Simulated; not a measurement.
Born–Oppenheimer molecular dynamics of ClF2HSi (5 atoms, charge 0, multiplicity 1). It starts from a relaxed structure.

Theory: RKS r2SCAN-D4/6-31G.

```yaml
ensemble: NVT, Nosé–Hoover chain
time_step: 0.5 fs
steps_asked: 150
set_temperature: 700 K
thermostat: time constant 20 fs, chain length 1
masses: H 2.014 u
seed: 419749
```

Frames 5 fs apart, positions in Å.

Velocities at 0 fs (Å/ps):

```
Si -3.03 -1.96 2.63
Cl 2.92 0.06 -1.93
F 3.93 4.51 5.26
H 7.27 -7.45 -32.37
F -5.66 -0.94 -2.12
```

```xyz
5
Properties=species:S:1:pos:R:3 time_fs=0 energy_less_start_eV=0.000 T=700
Si -0.021 0.037 0.010
Cl 0.005 -0.008 2.149
F 1.562 -0.017 -0.537
H -0.717 1.243 -0.499
F -0.765 -1.361 -0.537
5
Properties=species:S:1:pos:R:3 time_fs=5 energy_less_start_eV=0.049 T=574
Si -0.035 0.027 0.021
Cl 0.019 -0.007 2.139
F 1.580 0.005 -0.510
H -0.681 1.203 -0.652
F -0.793 -1.365 -0.548
5
Properties=species:S:1:pos:R:3 time_fs=10 energy_less_start_eV=0.130 T=377
Si -0.045 0.018 0.024
Cl 0.033 -0.007 2.131
F 1.591 0.025 -0.480
H -0.647 1.149 -0.758
F -0.819 -1.368 -0.555
5
Properties=species:S:1:pos:R:3 time_fs=15 energy_less_start_eV=0.164 T=316
Si -0.049 0.010 0.013
Cl 0.046 -0.006 2.126
F 1.593 0.043 -0.446
H -0.628 1.097 -0.799
F -0.842 -1.370 -0.559
5
Properties=species:S:1:pos:R:3 time_fs=20 energy_less_start_eV=0.151 T=402
Si -0.045 -0.001 -0.009
Cl 0.058 -0.004 2.122
F 1.587 0.057 -0.407
H -0.649 1.088 -0.791
F -0.861 -1.369 -0.558
5
Properties=species:S:1:pos:R:3 time_fs=25 energy_less_start_eV=0.156 T=480
Si -0.039 -0.013 -0.038
Cl 0.068 -0.002 2.118
F 1.580 0.066 -0.367
H -0.707 1.129 -0.744
F -0.876 -1.370 -0.554
5
Properties=species:S:1:pos:R:3 time_fs=30 energy_less_start_eV=0.215 T=439
Si -0.039 -0.020 -0.066
Cl 0.077 0.001 2.113
F 1.580 0.071 -0.331
H -0.766 1.167 -0.649
F -0.887 -1.373 -0.548
5
Properties=species:S:1:pos:R:3 time_fs=35 energy_less_start_eV=0.284 T=380
Si -0.049 -0.020 -0.087
Cl 0.084 0.003 2.104
F 1.593 0.072 -0.301
H -0.800 1.175 -0.524
F -0.895 -1.380 -0.544
5
Properties=species:S:1:pos:R:3 time_fs=40 energy_less_start_eV=0.364 T=290
Si -0.065 -0.013 -0.092
Cl 0.090 0.005 2.091
F 1.614 0.069 -0.282
H -0.828 1.190 -0.418
F -0.899 -1.392 -0.544
5
Properties=species:S:1:pos:R:3 time_fs=45 energy_less_start_eV=0.403 T=310
Si -0.080 -0.002 -0.077
Cl 0.093 0.007 2.075
F 1.633 0.061 -0.273
H -0.866 1.237 -0.370
F -0.898 -1.407 -0.548
5
Properties=species:S:1:pos:R:3 time_fs=50 energy_less_start_eV=0.406 T=488
Si -0.091 0.013 -0.044
Cl 0.093 0.007 2.056
F 1.639 0.047 -0.276
H -0.881 1.266 -0.386
F -0.887 -1.419 -0.557
5
Properties=species:S:1:pos:R:3 time_fs=55 energy_less_start_eV=0.369 T=945
Si -0.096 0.030 0.001
Cl 0.091 0.007 2.039
F 1.623 0.026 -0.294
H -0.846 1.230 -0.459
F -0.862 -1.421 -0.568
```

Of the whole run (75 fs, mean temperature of the second half 1107 K): The conserved energy stayed within 0.11 meV per atom of its start (net change 0.11 meV per atom), so the integration is sound. The mean temperature of the second half is 58 % above the set value. A run of 0.075 ps of so small a system gives no equilibrium averages. Limits of this set-up: no polarisation functions.

Time of the run: 5.6 min on 1 thread of Arm Neoverse V2 (shared host), peak memory 0.1 GiB.
